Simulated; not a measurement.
Species: Pd XLVI. Configuration: 1s1. Calculated with a radial shooting solver on a logarithmic mesh with Libxc functionals: Dirac Kohn-Sham, relativistic LDA (MacDonald-Vosko exchange, VWN5 correlation), spin-unpolarised, spherical densities, finite nucleus; Fermi nuclear charge, rms radius 4.5318 fm.

Normalised radial functions P(r) = r R(r) (large component), r in bohr:

```
   r/bohr * 1s1/2, o 2s1/2, + 2p1/2 (the largest magnitude, 4.97, reaches the edge; | marks zero, & curves that meet)
 0.002114                             +  o   *
 0.002327                             +  o    *
 0.002562                             +  o     *
  0.00282                             +  o     *
 0.003079                             +   o     *
 0.003389                             +   o      *
 0.003731                             +   o       *
 0.004107                             +    o       *
 0.004521                             +    o        *
 0.004976                             |+   o         *
 0.005477                             |+    o         *
 0.005981                             |+    o         *
 0.006584                             |+    o           *
 0.007247                             |+     o           *
 0.007978                             |+     o            *
 0.008781                             |+     o             *
 0.009666                             | +     o             *
  0.01064                             | +     o              *
  0.01162                             | +     o               *
  0.01279                             | +     o                *
  0.01408                             |  +    o                *
   0.0155                             |  +     o                *
  0.01706                             |   +   o                  *
  0.01878                             |   +   o                  *
  0.02067                             |    +  o                  *
  0.02257                             |     +o                   *
  0.02484                             |     +o                   *
  0.02735                             |     o+                  *
   0.0301                             |    o  +                *
  0.03314                             |   o    +              *
  0.03648                             | o       +           *
  0.04015                             o          +         *
  0.04384                            o|           +      *
  0.04826                          o  |            +   *
  0.05312                        o    |             +*
  0.05848                      o      |            * +
  0.06437                    o        |          *   +
  0.07085                  o          |        *      +
  0.07799                o            |      *        +
  0.08517               o             |    *          +
  0.09375              o              |   *           +
   0.1032             o               |  *            +
   0.1136             o               | *            +
    0.125             o               |*            +
   0.1376              o              |*          +
   0.1515                o            *          +
   0.1654                 o           *        +
   0.1821                   o         *       +
   0.2005                     o       *     +
   0.2207                       o     *    +
   0.2429                        o    *  +
   0.2674                          o  * +
   0.2943                           o *+
   0.3214                            o*+
   0.3538                            o*+
   0.3894                             &
   0.4286                             &
```

1s1/2: eigenvalue -29156 eV, 0 radial nodes, <r> = 0.0315 bohr, 90 % of the charge inside 0.0564 bohr. 2s1/2 (empty): eigenvalue -7243.3 eV, 1 radial node at r = 0.0412 bohr, <r> = 0.126 bohr, 90 % of the charge inside 0.194 bohr. 2p1/2 (empty): eigenvalue -7217.9 eV, 0 radial nodes, <r> = 0.105 bohr, 90 % of the charge inside 0.169 bohr.

Cost: the calculation behind this took 0.02 s of wall time on one thread (processor not recorded).
